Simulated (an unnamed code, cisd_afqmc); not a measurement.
Species: AlHIF, charge 0, singlet. AlHIF (SMILES [F][AlH][I]).
B3LYP-D3(BJ)/def2-TZVP minimum from the unnamed code:
```xyz
4

Al    -0.1544    -0.9508    -1.3075
F     -1.7293    -1.3170    -1.6257
H      0.9605    -1.5197    -2.2374
I      0.3134     0.4855     0.6390
```
Charge 0, spin multiplicity 1.

Atomisation energy term by term, kcal/mol (programs: unnamed code, cisd_afqmc). UHF or UKS for unpaired electrons; spin-orbit terms are left out. Cores are frozen in correlated methods (noble-gas shells, and filled d and f shells in the p block). Past Kr the def2 sets carry scalar-relativistic core potentials. AFQMC is phaseless with a CISD trial state; ± is one standard error, without the phaseless bias. Outlying blocks are dropped, and bars are widened where a walk drifts. Over all cases where full CI ran beside it in this data, AFQMC minus full CI had a median of +0.1 mEh and passed +0.4 mEh in a tenth of the cases. CBS(X,Y): correlation extrapolated as X^-3, Hartree-Fock from the larger set. A bracket is a step between two methods taken in the basis named. Where a partner has so few electrons that a lower coupled-cluster level is exact, that level stands in. Spin-orbit terms, left out, reach several kcal/mol for Br and I, and more for heavier atoms.

```
term                                     basis  kcal/mol
------------------  --------------------------  --------
Hartree-Fock                        def2-QZVPP    220.05
CCSD correlation    CBS(def2-TZVPP,def2-QZVPP)     65.80
(T)                 CBS(def2-TZVPP,def2-QZVPP)      5.37
CCSDT(Q) - CCSD(T)                  def2-TZVPP     -0.01
sum: De                                            291.2
```

The step beyond CCSD(T) by other levels: AFQMC/CISD in def2-SVP 0.64 ± 0.19; CCSDT(Q) in def2-SVP 0.39 kcal/mol.
